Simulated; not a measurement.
The numbers below are computed, except where a source is named.
How relativity changes the ionisation of neutral lawrencium ([Rn] 5f14 7s2 7p1) to Lr+ ([Rn] 5f14 7s2). Spin-unpolarised spherical Kohn-Sham, BLYP, point nucleus unless stated (finite: rms radius 5.9465 fm), a radial shooting solver on a logarithmic mesh with Libxc functionals. A level marked "c x" has the speed of light scaled by that factor and shares open shells by 2j + 1; other Dirac levels either fill j = l - 1/2 first or share by 2j + 1.

level                               E(Lr) (hartree)  E(Lr+) (hartree)  IE (eV)   HOMO  <r> HOMO (bohr)
non-rel.                                -33563.9202       -33563.7683    4.135     7p            5.161
scalar-rel.                             -37550.7014       -37550.5632    3.763     7p            5.300
scalar-rel., finite nucleus             -37493.4157       -37493.2771    3.772     7p            5.292
Dirac, 2j+1 shares                      -37787.0416       -37786.8977    3.913  7p3/2            5.656
Dirac, low j first                      -37787.0670       -37786.8977    4.606  7p1/2            4.530
Dirac, 2j+1 shares, finite nucleus      -37727.9812       -37727.8371    3.922  7p3/2            5.647
Dirac, c x 3                            -33907.1262       -33906.9752    4.110  7p3/2            5.194
Dirac, c x 10                           -33593.9961       -33593.8443    4.132  7p3/2            5.164

NIST Atomic Spectra Database: 4.96 eV (measured). The relativistic part of the total energy of Lr is -4164 hartree (Dirac, 2j+1 shares, finite nucleus), 12 % of the non-relativistic value. Spin polarisation and multiplet splitting of open shells are left out at every level.

Beside tabulated values, note that relativity, absent from the non-relativistic runs, is large for the heavy elements, and spin-unpolarised runs miss the spin-polarisation part of the exchange energy of open shells, and scalar-relativistic runs lack spin-orbit coupling.

Timing: 16 timed runs behind this needed 0.19 to 0.35 s of wall time each (median 0.29 s), on one thread of Arm Neoverse N1. The hosts were shared, so the times are rough.
